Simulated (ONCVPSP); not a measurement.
# An all-electron radial function and its pseudo partner (francium)

Columns: radius, all-electron u(r) and pseudo u(r) of the 6s shell (level -28.70 eV) of francium in the configuration [Xe] 4f14 5d10 6s2 6p6 7s1; LDA (Perdew-Wang 92), scalar-relativistic, ONCV scheme, ONCVPSP 4.0.1.

```json
{"r (bohr)": "0.165", "all-electron": "-0.0703", "pseudo": "0.1250"}
{"r (bohr)": "0.330", "all-electron": "0.2362", "pseudo": "0.2480"}
{"r (bohr)": "0.495", "all-electron": "-0.3490", "pseudo": "0.3664"}
{"r (bohr)": "0.660", "all-electron": "-0.4586", "pseudo": "0.4773"}
{"r (bohr)": "0.825", "all-electron": "-0.1396", "pseudo": "0.5766"}
{"r (bohr)": "0.990", "all-electron": "0.2742", "pseudo": "0.6602"}
{"r (bohr)": "1.155", "all-electron": "0.6044", "pseudo": "0.7240"}
{"r (bohr)": "1.320", "all-electron": "0.8055", "pseudo": "0.7649"}
{"r (bohr)": "1.485", "all-electron": "0.8923", "pseudo": "0.7813"}
{"r (bohr)": "1.650", "all-electron": "0.8963", "pseudo": "0.7731"}
{"r (bohr)": "1.815", "all-electron": "0.8479", "pseudo": "0.7427"}
{"r (bohr)": "1.980", "all-electron": "0.7705", "pseudo": "0.6938"}
{"r (bohr)": "2.145", "all-electron": "0.6808", "pseudo": "0.6315"}
{"r (bohr)": "2.310", "all-electron": "0.5891", "pseudo": "0.5612"}
{"r (bohr)": "2.475", "all-electron": "0.5019", "pseudo": "0.4881"}
{"r (bohr)": "2.640", "all-electron": "0.4225", "pseudo": "0.4168"}
{"r (bohr)": "2.805", "all-electron": "0.3522", "pseudo": "0.3504"}
{"r (bohr)": "2.970", "all-electron": "0.2914", "pseudo": "0.2911"}
{"r (bohr)": "3.135", "all-electron": "0.2396", "pseudo": "0.2396"}
{"r (bohr)": "3.300", "all-electron": "0.1961", "pseudo": "0.1960"}
{"r (bohr)": "3.465", "all-electron": "0.1597", "pseudo": "0.1597"}
{"r (bohr)": "3.630", "all-electron": "0.1297", "pseudo": "0.1296"}
{"r (bohr)": "3.795", "all-electron": "0.1049", "pseudo": "0.1049"}
{"r (bohr)": "3.960", "all-electron": "0.0847", "pseudo": "0.0847"}
{"r (bohr)": "4.125", "all-electron": "0.0683", "pseudo": "0.0682"}
{"r (bohr)": "4.290", "all-electron": "0.0549", "pseudo": "0.0549"}
```

(1) How many radial nodes do the two functions have?

(2) At about which radius was the pseudo-wave matched?

(3) Where does each function peak?

(4) Is the pseudo-wave norm-conserving?

## Answers

(1) The all-electron 6s function has n − l − 1 = 5 (the table is too coarse to show those close to the nucleus); the pseudo-wave has 0, since the states of the same l below it are removed with the core.

(2) 3.30 bohr. The columns agree to 0.0005 from 2.97 bohr on; several derivatives are matched, so the curves merge somewhat inside the radius.

(3) Outermost all-electron maximum near 1.65 bohr, pseudo maximum near 1.49 bohr (to the table’s step).

(4) Yes: the ONCV scheme keeps the norm inside the radius equal to the all-electron one, which fixes the energy derivative of the logarithmic derivative at the level.

Cost: the ONCVPSP run behind this took 4.8 s of wall time on one thread (processor not recorded).
